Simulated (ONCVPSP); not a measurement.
**Sb: excitation energies, all-electron against ONCV**

```json
{
 "Element": "antimony",
 "Generator": "ONCVPSP 4.0.1",
 "Type": "optimised norm-conserving Vanderbilt (ONCV)",
 "Functional": "LDA (Perdew-Wang 92)",
 "Relativity": "scalar-relativistic",
 "Frozen core": "[Kr] 4d10",
 "Valence charge": "5",
 "Reference configuration": "5s1.5 5p3.5",
 "Partial waves": "5s: rc 1.70 bohr, ncon 4, nbas 8, qcut 3 1/bohr, 2 projectors, debl 1.1 Ha; 5p: rc 2.40 bohr, ncon 4, nbas 9, qcut 3.6 1/bohr, 1 projector; d scattering state at 0.27 Ha: rc 2.15 bohr, ncon 4, nbas 7, qcut 4.5 1/bohr, 3 projectors, debl 3.5 Ha",
 "Local potential": "polynomial inside 1.10 bohr (lpopt 3, dvloc0 4 Ha)",
 "Core correction": "none"
}
```

Energies are relative to the spin-unpolarised reference configuration 5s1.5 5p3.5; without spin polarisation the order of configurations can differ from experiment.

| valence configuration | charge | ΔE all-electron (eV) | error AE − PS (meV) |
| --- | --- | --- | --- |
| 5s2 5p3 | 0 | -4.076 | +4.1 |
| 5s2 5p2 | +1 | 4.438 | +9.1 |
| 5s2 5p1 | +2 | 20.686 | +50 |
| 5s2 5p2.5 | +0.5 | -0.724 | +3.1 |

Note: ghosts flagged at negative energy: d at -46.8 eV, s at -5.8 eV; GHOST(+) flagged for p at 4.5 eV. A true bound ghost makes a file unfit for plane-wave use.

The ONCVPSP run behind this took 3.4 s of wall time on one thread (processor not recorded).
